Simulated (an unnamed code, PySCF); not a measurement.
CH7Si2 (SMILES [SiH2]C[SiH3]), doublet, geometry from GFN2-xTB. Base run: CASSCF(5,7)/6-31G (PySCF).

Here is a job for PySCF.
```python
from pyscf import gto, scf, mcscf
import numpy

mol = gto.M(
    atom='''
Si    1.59905188    0.35116851    0.04852927
C     0.10083242   -0.73188546   -0.37525187
Si   -1.55326936    0.00658810    0.19343995
H     2.87494105   -0.30030993   -0.24173678
H     1.51928301    1.68528767   -0.53662474
H     0.07333663   -0.89219458   -1.45573560
H     0.22951872   -1.71705749    0.07404599
H    -2.66709133   -0.86194720   -0.20243078
H    -1.73960683    1.32159409   -0.42443700
H    -1.53633111    0.14734774    1.65086107
''',
    basis='6-31g',
    spin=1,
    verbose=3,
)

mf = scf.ROHF(mol)
mf.kernel()
mc = mcscf.CASSCF(mf, 7, 5)
mc.fix_spin_(ss=0.75)
mc.kernel()
occ = numpy.linalg.eigvalsh(mc.fcisolver.make_rdm1(mc.ci, mc.ncas, mc.nelecas))[::-1]
ss = mc.fcisolver.spin_square(mc.ci, mc.ncas, mc.nelecas)[0]
print('natural occupations', occ.round(4), ' <S^2>', round(ss, 4))
```

Programs used: unnamed code, PySCF; a row that names a program was run with it.

Variants of this job, named by their change:

```
change                                                ΔE vs base (mEh)                      natural occupations  <S^2> of the state
----------------------------------------------------  ----------------  ---------------------------------------  ------------------
base                                                             0.000       1.98 1.97 1.00 0.02 0.02 0.00 0.00                0.75
state_average = 2 states                                           ___                                        -                   -
active space = 3 electrons, 3 orbitals                          24.528                           1.98 1.00 0.02                0.75
code = unnamed; correction = SC-NEVPT2, all electrons            -167.1                                        -                   -
active space = 5 electrons, 6 orbitals                             ___                                      ___                0.75
active space = 7 electrons, 5 orbitals                          23.839                 2.00 2.00 1.98 1.00 0.02                0.75
code = unnamed                                                   -4.372                                        -                   -
active space = 9 electrons, 8 orbitals                         -21.751  2.00 1.98 1.98 1.98 1.00 0.02 0.02 0.02                0.75
orbitals = fixed (CASCI)                                           ___                                      ___                0.75
fix_spin_ = off                                                  0.000       1.98 1.97 1.00 0.02 0.02 0.00 0.00                0.75
conv_tol = 1e-5                                                  0.012       1.98 1.97 1.00 0.02 0.02 0.00 0.00                0.75
```

### Question
Complete the blanks.

### Answer

- state_average = 2 states, ΔE vs base (mEh): 4.125
- active space = 5 electrons, 6 orbitals, ΔE vs base (mEh): 2.142
- active space = 5 electrons, 6 orbitals, natural occupations: 1.98 1.98 1.00 0.02 0.02 0.00
- orbitals = fixed (CASCI), ΔE vs base (mEh): 34.927
- orbitals = fixed (CASCI), natural occupations: 2.00 2.00 1.00 0.00 0.00 0.00 0.00

Active orbitals are taken around the Fermi level unless the row says otherwise; CASSCF can end in different local minima, and two programs can end on different orbitals. State-averaged rows give the lowest state.

Open shells are given as the SCF converged; they aren't shown to be the lowest states, and a large step between rows can be another state.
